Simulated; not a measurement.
Results of a calculation; reference values are marked as such.
All-electron atom: neutral tungsten in [Xe] 4f14 5d6 (not the ground configuration). Code: a radial shooting solver on a logarithmic mesh with Libxc functionals. Model: non-relativistic Kohn-Sham, PBE, spin-polarised, spherical densities, point nucleus; open shells are filled with parallel spins first (spin-orbit coupling, left out, can overturn this in heavy ions); relativity is left out, which matters for an element this heavy.

Unscreened Slater integrals over Kohn-Sham orbitals (eV). They are taken over the spin-up orbitals.

| integral | value |
|---|---|
| F0(5d,5d) | 11.440 |
| F2(5d,5d) | 5.5943 |
| F4(5d,5d) | 3.5889 |
| F0(5d,4f) | 15.496 |
| F2(5d,4f) | 3.0574 |
| F4(5d,4f) | 1.3633 |
| G1(5d,4f) | 1.0702 |
| G3(5d,4f) | 0.93831 |
| G5(5d,4f) | 0.73207 |
| F0(5d,5p) | 13.901 |
| F2(5d,5p) | 6.3774 |
| G1(5d,5p) | 7.4957 |
| G3(5d,5p) | 4.5609 |
| F0(4f,4f) | 42.462 |
| F2(4f,4f) | 20.620 |
| F4(4f,4f) | 13.029 |
| F6(4f,4f) | 9.4006 |
| F0(4f,5p) | 23.122 |
| F2(4f,5p) | 6.8858 |
| G2(4f,5p) | 2.7738 |
| G4(4f,5p) | 2.2798 |
| F0(5p,5p) | 18.651 |
| F2(5p,5p) | 10.023 |

Derived for the open shells (J is the average intra-shell exchange parameter used in DFT+U). 5d: Racah B = F2/49 - 5 F4/441 = 0.07348 eV, C = 35 F4/441 = 0.2848 eV, C/B = 3.88, F4/F2 = 0.642, J = (F2 + F4)/14 = 0.6559 eV.

The run behind this took 0.26 s of wall time on one thread (processor not recorded).
